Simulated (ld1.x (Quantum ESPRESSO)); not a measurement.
## Scattering properties, PAW potential for Sc

scandium, PAW, made with ld1.x (Quantum ESPRESSO) 7.5 (PBE, fully relativistic). Core [Ne] 3s2, reference 3p6 3d1 4s2 4p0. Waves: 4s (bound): rcut 2.60, rcutus 3.10 bohr; 4s channel at 2.1 Ry: rcut 2.60, rcutus 3.10 bohr; 3p (bound): rcut 1.85, rcutus 2.30 bohr; 4p (bound, empty): rcut 1.85, rcutus 2.30 bohr; 3d (bound): rcut 1.40, rcutus 1.80 bohr; 3d channel at 1.6 Ry: rcut 1.40, rcutus 1.80 bohr. Local part: all-electron potential smoothed inside 2.75 bohr (lloc = -1). Core correction: Bessel-smoothed model core inside 1.25 bohr. Augmentation charge: PSQ, inside the norm-conserving radii.

Open shells are filled in proportion to 2j + 1 (rel_dist='average').

The phase is arctan(r·u′/u) with u = r·R(r), unwrapped; energies in Ry, scanned from -4 to 5 Ry. A pole is an energy at which the radial function vanishes at the test radius. The pseudo phase is shifted by a multiple of π to meet the all-electron one at the reference energy, and phase errors are pseudo minus all-electron; the curves can meet again beyond the range given. Levels narrower than the energy grid can be missing from the lists of poles.

```csv
channel,radius (bohr),reference energy (Ry),"poles, all-electron","poles, pseudo",unbroken range about the reference energy with phases within 0.05 rad,phase error 1 Ry above the reference energy (rad)
s,3.36,-0.31,0.86,"0.86, 4.45",below 3.0,-0.000
p1/2,3.36,-0.11,"-2.48, 1.51","-2.48, 1.51",the whole range,+0.000
p3/2,3.36,-0.11,"-2.44, 1.53","-2.44, 1.53",the whole range,+0.000
d3/2,3.36,-0.24,"-0.10, 2.66","-0.10, 2.67",below 4.3,+0.001
d5/2,3.36,-0.24,"-0.10, 2.66","-0.10, 2.67",below 4.3,+0.001
```

The ghost test of this file was not conclusive.

Phases in the s channel:

| E (Ry) | all-electron | pseudo |
| --- | --- | --- |
| -4.00 | 1.428 | 1.409 |
| -3.76 | 1.406 | 1.402 |
| -3.52 | 1.397 | 1.395 |
| -3.28 | 1.389 | 1.388 |
| -3.04 | 1.380 | 1.379 |
| -2.80 | 1.369 | 1.368 |
| -2.56 | 1.357 | 1.356 |
| -2.32 | 1.341 | 1.341 |
| -2.08 | 1.323 | 1.322 |
| -1.84 | 1.299 | 1.298 |
| -1.60 | 1.268 | 1.267 |
| -1.36 | 1.223 | 1.223 |
| -1.12 | 1.155 | 1.155 |
| -0.88 | 1.038 | 1.037 |
| -0.64 | 0.789 | 0.789 |
| -0.40 | 0.146 | 0.146 |
| -0.16 | -0.788 | -0.788 |
| 0.08 | -1.217 | -1.218 |
| 0.32 | -1.397 | -1.397 |
| 0.56 | -1.494 | -1.494 |
| 0.80 | -1.557 | -1.558 |
| 1.04 | -1.606 | -1.606 |
| 1.28 | -1.648 | -1.648 |
| 1.52 | -1.689 | -1.689 |
| 1.76 | -1.733 | -1.733 |
| 2.00 | -1.787 | -1.787 |
| 2.24 | -1.861 | -1.861 |
| 2.48 | -1.980 | -1.981 |
| 2.72 | -2.212 | -2.219 |
| 2.96 | -2.768 | -2.808 |
| 3.20 | -3.668 | -3.735 |
| 3.44 | -4.159 | -4.208 |
| 3.68 | -4.366 | -4.407 |
| 3.92 | -4.473 | -4.514 |
| 4.16 | -4.538 | -4.591 |
| 4.40 | -4.582 | -4.681 |
| 4.64 | -4.615 | -6.917 |
| 4.88 | -4.641 | -7.708 |

Timing: the run behind this needed 2.8 s of wall time on one thread (processor not recorded).
